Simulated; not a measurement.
**What each rung costs, and what it gives**

Saddle point of CH6GaNO, closed shell (CH₆GaNO ([CH3][O][GaH][NH2]) → CH₃GaO ([CH2]1[O][GaH]1) + NH₃ (still joined by a long Ga–N bond); bonds formed: Ga1–C4, N2–H5; bonds broken: C4–H5; bonds weakened to dative contacts: Ga1–N2), PBE0-D4/def2-TZVP structure:

```
10
angstrom
Ga -0.0865 0.3150 1.1262
N 1.3445 -0.5114 0.0272
O -1.5486 -0.5112 0.4676
C -1.1213 0.2365 -0.7070
H 0.3971 -0.0420 -0.6895
H 0.1843 1.2980 2.2802
H 1.5191 -1.5069 0.0841
H 2.2143 -0.0134 -0.1046
H -1.7320 1.1284 -0.8788
H -1.1708 -0.3929 -1.6053
```

Barriers are electronic and count from the start structure reached by relaxing down the imaginary mode.

Basis: as named in each row; cores frozen in the correlated methods. Filled d shells of the heavier atoms are correlated. The def2 sets are not built for correlating such inner shells, so the correlated values are less sure here. B3LYP uses VWN-RPA correlation. Extrapolation: Hartree–Fock as exp(−7.88 √X), correlation as X^−2.97.

Times are rough, for one single point on 4 threads of a shared host (Arm Neoverse V1).

The estimate by CCSD(T) at an estimated basis limit (MP2 extrapolated from triple and quadruple zeta, plus CCSD(T) − MP2 in triple zeta) is 276.2 kJ/mol.

```
      method       basis  time (s)  barrier (kJ/mol)  method less estimate
          HF      STO-3G   under 1             401.7                 125.5
       SPW92    def2-SVP   under 1             211.3                 -64.8
      PBE-D4      STO-3G   under 1             257.0                 -19.2
      PBE-D4    def2-SVP   under 1             234.6                 -41.6
    B3LYP-D4       6-31G   under 1             288.2                  12.0
       SPW92  def2-TZVPP         1             216.0                 -60.1
     PBE0-D4    def2-SVP         1             259.2                 -17.0
      PBE-D4  def2-TZVPP         2             238.0                 -38.1
     BLYP-D4  def2-TZVPP         2             262.2                 -14.0
    B3LYP-D4  def2-TZVPP         2             278.1                   2.0
    BHLYP-D4  def2-TZVPP         2             305.0                  28.8
CAM-B3LYP-D4  def2-TZVPP         4             286.0                   9.9
     PBE0-D4  def2-TZVPP         4             259.9                 -16.3
   r2SCAN-D4  def2-TZVPP         4             255.1                 -21.0
  r2SCAN0-D4  def2-TZVPP         5             270.7                  -5.5
     wB97M-V    def2-SVP         6             270.2                  -6.0
      B2PLYP  def2-TZVPP         6             279.9                   3.7
     CCSD(T)    def2-SVP         6             291.2                  15.0
    PBE-QIDH  def2-TZVPP         6             273.4                  -2.8
     wB97X-V  def2-TZVPP         7             280.3                   4.1
  RPA on PBE  def2-TZVPP         7             270.2                  -5.9
      B97M-V  def2-TZVPP         8             269.3                  -6.9
     wB97M-V  def2-TZVPP         8             273.6                  -2.6
         MP2  def2-QZVPP        31             272.0                  -4.1
     CCSD(T)  def2-TZVPP       140             276.0                  -0.2
```

All methods are single points on the PBE0-D4 structures.

No T1 diagnostic of these runs exceeds 0.017.

Labels in which every atom is bracketed show which atoms are joined, not bond orders.
